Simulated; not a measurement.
Reactions of CH₆ClGaGe (`[Cl][GaH][CH2][GeH3]`).

Computed with an electronic-structure code on PBE0-D4/def2-TZVP structures; ΔE is electronic, products minus reactants. CBS: MP2 limit from def2 TZ/QZ plus the TZ coupled-cluster correction, frozen cores. This one scheme is used for every species, atoms too. For atomizations the MP2-based limit and the directly extrapolated one differ by several kJ/mol either way, and by 10 to 25 for some Ge, Se and Sn compounds, so smaller differences from it don't rank the levels. DFT in def2-TZVPP. B3LYP here is the variant with VWN-RPA as its local correlation; programs differ in this. No spin–orbit coupling; open shells (•) take unrestricted orbitals. Spin–orbit coupling would lower the free atoms: a little for C, Cl; clearly for Ga, Ge. For Ga, Ge, Se outer-core shells are correlated without core-valence functions, so the limit isn't a true one: a few kJ/mol of doubt a bond, and 10 to 20 or more in all where bonds break to atoms. Scalar relativity is left out up to krypton. Each species was taken in one conformer, which may not be the lowest.

```json
{"reaction": "`[Cl][GaH][CH2][GeH3]` → C• + Cl• + Ga• + Ge• + 6 H•", "B3LYP-D4 (eV)": "30.39", "r2SCAN-D4 (eV)": "30.89", "LDA (SPW92) (eV)": "34.56", "HF/CBS(def2) (eV)": "23.04", "CCSD(T)/CBS(def2) (eV)": "30.93"}
{"reaction": "`[Cl][GaH][CH2][GeH3]` → `[CH2][GeH3]`• + `[Cl][GaH]`•", "B3LYP-D4 (eV)": "3.23", "r2SCAN-D4 (eV)": "3.19", "LDA (SPW92) (eV)": "3.89", "HF/CBS(def2) (eV)": "2.22", "CCSD(T)/CBS(def2) (eV)": "3.65"}
{"reaction": "`[Cl][GaH][CH2][GeH3]` → `[CH3][GaH][Cl]` + `[GeH2]`", "B3LYP-D4 (eV)": "1.49", "r2SCAN-D4 (eV)": "1.79", "LDA (SPW92) (eV)": "2.01", "HF/CBS(def2) (eV)": "1.34", "CCSD(T)/CBS(def2) (eV)": "1.73"}
{"reaction": "`[Cl][GaH][CH2][GeH3]` + CH₃OH → `CO[CH2][GeH3]` + `[Cl][GaH2]`", "B3LYP-D4 (eV)": "0.93", "r2SCAN-D4 (eV)": "0.97", "LDA (SPW92) (eV)": "0.87", "HF/CBS(def2) (eV)": "0.85", "CCSD(T)/CBS(def2) (eV)": "1.08"}
{"reaction": "`[Cl][GaH][CH2][GeH3]` + `C[SeH]` → `C[Se][GaH][Cl]` + `[CH3][GeH3]`", "B3LYP-D4 (eV)": "-1.15", "r2SCAN-D4 (eV)": "-1.17", "LDA (SPW92) (eV)": "-1.12", "HF/CBS(def2) (eV)": "-1.16", "CCSD(T)/CBS(def2) (eV)": "-1.09"}
{"reaction": "`[Cl][GaH][CH2][GeH3]` + H₂ → `[GaH2][CH2][GeH3]` + HCl", "B3LYP-D4 (eV)": "1.24", "r2SCAN-D4 (eV)": "1.28", "LDA (SPW92) (eV)": "1.15", "HF/CBS(def2) (eV)": "1.17", "CCSD(T)/CBS(def2) (eV)": "1.24"}
{"reaction": "`[Cl][GaH][CH2][GeH3]` + SiH₄ → `[SiH3][CH2][GaH][Cl]` + GeH₄", "B3LYP-D4 (eV)": "-0.15", "r2SCAN-D4 (eV)": "-0.17", "LDA (SPW92) (eV)": "-0.19", "HF/CBS(def2) (eV)": "-0.15", "CCSD(T)/CBS(def2) (eV)": "-0.11"}
{"reaction": "`[Cl][GaH][CH2][GeH3]` + `NB(O)Cl` → `OB(Cl)[NH][GeH3]` + `[CH3][GaH][Cl]`", "B3LYP-D4 (eV)": "-0.01", "r2SCAN-D4 (eV)": "0.02", "LDA (SPW92) (eV)": "0.06", "HF/CBS(def2) (eV)": "-0.08", "CCSD(T)/CBS(def2) (eV)": "0.01"}
{"reaction": "`[Cl][GaH][CH2][GeH3]` + H₂ → `[CH3][GaH][Cl]` + GeH₄", "B3LYP-D4 (eV)": "-0.33", "r2SCAN-D4 (eV)": "-0.30", "LDA (SPW92) (eV)": "-0.34", "HF/CBS(def2) (eV)": "-0.56", "CCSD(T)/CBS(def2) (eV)": "-0.23"}
{"reaction": "`[Cl][GaH][CH2][GeH3]` + `BO` → `B[O][GeH3]` + `[CH3][GaH][Cl]`", "B3LYP-D4 (eV)": "-0.34", "r2SCAN-D4 (eV)": "-0.32", "LDA (SPW92) (eV)": "-0.23", "HF/CBS(def2) (eV)": "-0.51", "CCSD(T)/CBS(def2) (eV)": "-0.25"}
```

Largest T1 diagnostic: 0.015, for `[Cl][GaH]`•.

Wall-clock times of runs on species here (2 to 12 atoms): PBE0-D4/def2-TZVPP single point (21 runs), 0.05 to 6 s each on 2 to 4 threads; B3LYP-D4/def2-TZVPP single point (21 runs), 0.1 to 8.5 s each on 2 to 4 threads; r2SCAN-D4/def2-TZVPP single point (21 runs), 0.2 to 7.5 s each on 2 to 4 threads; PBE0-D4/def2-TZVP relaxation (21 runs), 0.15 to 70 s each on 2 to 4 threads, plus one NVIDIA H100 GPU for one of the runs; CCSD(T)/def2-TZVPP single point (21 runs), 0.1 s to 5.1 min each on 2 to 4 threads, plus one NVIDIA H100 GPU for one of the runs; PBE0-D4/def2-TZVP vibrational analysis (21 runs), 0.15 s to 3.1 min each on 2 to 4 threads, plus one NVIDIA H100 GPU for one of the runs. They ran on various AMD EPYC, Arm Neoverse and Intel Xeon processors (where recorded). Some hosts and some GPUs were shared, and the program was a development build.
